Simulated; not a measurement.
`[SiH3]C1([SiH3])[SiH2]S1`, charge 0, multiplicity 1.

(1) Give a relaxed structure at PBE0-D4/def2-TZVP (the Gaussian-basis code of the program). (An estimate is asked.)

Results:

(1) Computed: 
```xyz
13

Si    0.565    1.424    0.969
C     0.173   -0.070   -0.076
Si   -1.051    0.088   -1.474
Si    0.390   -1.731    0.688
S     1.764   -0.926   -0.660
H     1.480    1.030    2.072
H     1.218    2.471    0.140
H    -0.693    1.978    1.541
H    -2.342    0.615   -0.952
H    -1.273   -1.246   -2.090
H    -0.532    1.024   -2.505
H    -0.471   -2.842    0.234
H     0.772   -1.815    2.114
```
Point group Cs.
This is one stationary point; other conformers may exist.

Wall-clock time of a run on this molecule (13 atoms): PBE0-D4/def2-TZVP relaxation, 27 s. It ran on 4 threads of Arm Neoverse V2. The host was shared, and the program was a development build.
